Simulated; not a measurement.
Ideal-gas functions of `F[C]1([ZnH])C=CS1` at 800 K and 1 bar, from a frequency run at PBE0-D4/def2-TZVP.

Molar mass 155.51 g/mol, point group C1 (symmetry number 1), electronic degeneracy 1, moments of inertia 170.285, 316.152, 361.011 u Å². Harmonic wavenumbers (cm⁻¹, unscaled): 83, 129, 239, 315, 385, 452, 458, 561, 602, 704, 767, 862, 895, 1042, 1076, 1168, 1301, 1573, 1924, 3211, 3243.

Use S(trans) = R[1.5 ln M + 2.5 ln T − 1.1517]; rotational temperatures θ = 24.2544 K / I; S(rot) = R[ln(√π/σ · √(T³/θAθBθC)) + 1.5]; for each mode x = 1.438777 ν̃/T, S = R[x/(eˣ − 1) − ln(1 − e⁻ˣ)] and H = RT x/(eˣ − 1); 1 cm⁻¹ = 0.0119627 kJ/mol; R = 8.31446 J/(mol·K).

Question: By hand: the entropy, in J/(mol·K).

Answer: Translation 192.3. Rotation: θ = 0.1424, 0.0767, 0.0672 K, giving 130.6. Vibration, mode by mode: 24.14, 20.48, 15.40, 13.15, 11.53, 10.26, 10.16, 8.58, 8.05, 6.89, 6.27, 5.45, 5.20, 4.21, 4.01, 3.52, 2.92, 1.98, 1.20, 0.18, 0.17, in all 163.7. Electronic 0.0. Sum 486.6 J/(mol·K).

Question: By hand: H − E and G − E in kJ/mol, counted from the electronic energy.

Answer: Zero-point energy ½ × 20990 × 0.0119627 = 125.5; thermal vibration 65.1; translation, rotation and pV give 4 RT = 26.6. H − E = 217.2 kJ/mol, and G − E = 217.2 − 800 × 486.6/1000 = -172.1 kJ/mol.

Vibration gives 34 % of the entropy, 44.6 J/(mol·K) of it from the modes under 150 cm⁻¹: soft modes count most, and the harmonic formula is weakest for them. The sum counts one conformer and one mirror image; others add a mixing term.

Wall-clock times of runs on this molecule (9 atoms): PBE0-D4/def2-TZVP relaxation, 36 s; PBE0-D4/def2-TZVP vibrational analysis, 1.7 min. They ran on 4 threads of AMD EPYC 9R45. The hosts were shared, and the program was a development build.
